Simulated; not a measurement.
C5H4Cl3ITi⁻, that is Ti(C5H4I)Cl3 with one electron more. Charge -1, multiplicity 2. Geometry PBE-D4/def2-SVP, that of the neutral singlet; atoms count from 1.

```
atom    x (Å)    y (Å)    z (Å)
 Ti1  -0.1331  -0.6817  -1.0379
  C2   0.9463   0.9825   0.2734
  I3   2.5898   1.9951  -0.5247
  C4   1.0012  -0.2403   1.0096
  C5  -0.3374  -0.6101   1.3163
  C6  -1.2120   0.3829   0.7779
  C7  -0.4211   1.3722   0.1315
  H8   1.9085  -0.8036   1.2507
  H9  -0.6469  -1.5272   1.8317
 H10  -2.3077   0.3585   0.8101
 H11  -0.7853   2.2497  -0.4127
Cl12  -0.4288   0.5630  -2.8460
Cl13  -1.8191  -2.1186  -1.0921
Cl14   1.6457  -1.9224  -1.4880
```

In the def2 sets I takes a core potential; there is no spin–orbit coupling.

Q: Estimate the Mulliken populations from the PBE0/def2-TZVP orbitals of the program.

A: 
| atom | charge (e) | spin (α − β) | d electrons |
| --- | --- | --- | --- |
| Ti1 | 0.72 | 0.96 | 2.59 |
| C2 | 0.11 | -0.01 | – |
| I3 | -0.07 | 0.00 | – |
| C4 | -0.26 | -0.02 | – |
| C5 | -0.14 | 0.03 | – |
| C6 | -0.15 | 0.02 | – |
| C7 | -0.26 | -0.02 | – |
| H8 | 0.13 | 0.00 | – |
| H9 | 0.12 | 0.00 | – |
| H10 | 0.12 | 0.00 | – |
| H11 | 0.13 | 0.00 | – |
| Cl12 | -0.48 | 0.01 | – |
| Cl13 | -0.48 | 0.02 | – |
| Cl14 | -0.48 | 0.01 | – |
Mulliken values depend strongly on the basis.

Q: Where does the spin sit?

A: Summed by element: Ti 0.96, C -0.01, I 0.00, H 0.00, Cl 0.04, of 1 unpaired in all. Largest on single atoms: Ti1 0.96, C5 0.03, Cl13 0.02.

Q: And the Mayer bond orders between heavy atoms (over 0.3)?

A: Ti1–Cl12 0.92 (2.21 Å); Ti1–Cl13 0.93 (2.22 Å); Ti1–Cl14 0.92 (2.21 Å); C2–I3 1.04 (2.09 Å); C2–C4 1.26 (1.43 Å); C2–C7 1.25 (1.43 Å); C4–C5 1.33 (1.42 Å); C5–C6 1.26 (1.43 Å); C6–C7 1.33 (1.42 Å).
